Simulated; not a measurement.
All-electron atom: Cm4+ in [Rn] 5f6 (the NIST ground configuration).

All-electron calculation, Dirac Kohn-Sham, PBE, spin-unpolarised, spherical densities, finite nucleus; open shells are shared between the two j in proportion to 2j + 1; Fermi nuclear charge, rms radius 5.8153 fm. Program: a radial shooting solver on a logarithmic mesh with Libxc functionals.

Energy parts (eV):
total: -852710.36
kinetic: 1068252.33
electron-nucleus: -2218945.91
Hartree: 312045.62
exchange-correlation: -14062.41

Orbitals (lengths in bohr, moments of r in powers of bohr; r(max) is where P^2 peaks; r(90%) holds 90 % of the orbital's charge):
orbital     occ.  eigenvalue (eV)    r(max)  r(90%)
1s1/2          2        -128402.6  0.007512  0.0238
2s1/2          2        -24413.57   0.04546  0.0840
2p1/2          2        -23607.89   0.03201  0.0724
2p3/2          4        -18868.93   0.04148  0.0868
3s1/2          2        -6280.454    0.1286   0.204
3p1/2          2        -5906.217    0.1186   0.196
3p3/2          4        -4802.139    0.1373   0.223
3d3/2          4        -4206.924    0.1053   0.199
3d5/2          6        -3988.448    0.1102   0.206
4s1/2          2        -1672.742    0.2856   0.428
4p1/2          2        -1500.461    0.2809   0.429
4p3/2          4        -1206.417    0.3167   0.482
4d3/2          4        -931.9002    0.3038   0.486
4d5/2          6        -878.6092    0.3138   0.502
4f5/2          6        -517.2106    0.2642   0.501
4f7/2          8        -502.8197    0.2686   0.509
5s1/2          2        -412.5112    0.5866   0.866
5p1/2          2        -343.1550    0.6005   0.902
5p3/2          4        -269.8136    0.6728    1.01
5d3/2          4        -167.6193    0.7183    1.14
5d5/2          6        -156.6077    0.7413    1.18
5f5/2    2.57143         -46.6825    0.8999    1.78
5f7/2    3.42857         -45.1508    0.9167    1.82
6s1/2          2         -94.2702     1.227    1.87
6p1/2          2         -73.0400     1.324    2.08
6p3/2          4         -59.9718     1.508    2.37

The highest occupied level is 5f7/2 at -45.151 eV. For comparison, the ionisation energy in NIST's Atomic Spectra Database is 51 eV (theoretical). In exact Kohn-Sham theory the highest level is minus the ionisation energy, but local and semilocal functionals leave it too shallow, through self-interaction and a potential that decays too fast; potentials with the right tail come closer.

Beside tabulated values, note that spin-unpolarised runs miss the spin-polarisation part of the exchange energy of open shells.

Run time: the calculation behind this needed 0.18 s on one thread (processor not recorded).
